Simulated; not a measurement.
Born–Oppenheimer molecular dynamics of BClFH₄N (8 atoms, charge 0, multiplicity 1). It starts at the highest image of a converged band, a first-order saddle point between two minima.

Computed with an electronic-structure code, RKS PBE0-D4/def2-SVP.

* ensemble: NVE (velocity Verlet)
* time step: 0.5 fs
* steps asked: 200
* starting velocities drawn for: 100 K
* seed: 11682

First frame:

```xyz
8
Properties=species:S:1:pos:R:3
B 0.043 -0.438 -0.054
Cl -0.306 0.371 2.263
H 1.034 0.178 -0.342
F -1.116 -0.204 -0.647
N 0.154 -1.760 0.647
H -0.597 -2.423 0.457
H 1.065 -2.212 0.633
H -0.057 -1.041 1.732
```

Question: What does the run give?

Answer: All steps were run.

```
steps done                                               : 200
time covered                                             : 100 fs
mean temperature over the second half                    : 590 K
spread of the potential energy over the second half      : 3.6 meV per atom
mean potential energy of the second half above the start : -47.4 meV per atom
```

The conserved energy stayed within 0.057 meV per atom of its start (net change 0.038 meV per atom), so the integration is sound. The kinetic energy rose, since the run started high on the potential surface and went downhill. It ends in pieces (BFH3N + ClH), so much of that is their flight and rotation, not heat. A run of 0.1 ps of so small a system gives no equilibrium averages. The orbitals stay closed-shell, which can raise the energy where a bond breaks towards radicals; this wasn't checked here.

Question: What happens to the structure?

Answer: Between its relaxed ends the band would form Cl2–H8 and break B1–Cl2, N5–H8. These pairs go: Cl2–H8 1.53 → 1.28 Å, B1–Cl2 2.48 → 4.17 Å, N5–H8 1.32 → 3.01 Å. In the last frame they stand as after the step (other bonds may differ from the relaxed reactants and products). It ends as BFH3N + ClH. Pairs count as bonded within 1.25 times the sum of covalent radii (0.12 Å more for H–H). The details hang on the random start.

Question: How do temperature and energy run in time?

Answer: 
```
time (fs)  T (K)  potential energy less start (eV)  conserved less start (meV/atom)
        0    100                             0.000                             0.00
        5     66                             0.026                             0.02
       10     70                             0.023                             0.02
       15     91                             0.007                             0.04
       20    137                            -0.028                             0.05
       25    203                            -0.079                             0.05
       30    329                            -0.177                             0.05
       35    446                            -0.268                             0.04
       40    544                            -0.345                             0.02
       45    590                            -0.380                             0.01
       50    610                            -0.395                             0.01
       55    618                            -0.402                             0.01
       60    622                            -0.405                             0.03
       65    624                            -0.406                             0.04
       70    622                            -0.405                             0.04
       75    621                            -0.404                             0.03
       80    581                            -0.373                             0.03
       85    560                            -0.356                             0.02
       90    548                            -0.347                             0.03
       95    535                            -0.337                             0.03
      100    527                            -0.331                             0.04
```

Time of the run: 7.3 min on 1 thread of Arm Neoverse V2, on a shared host, peak memory 0.15 GiB.
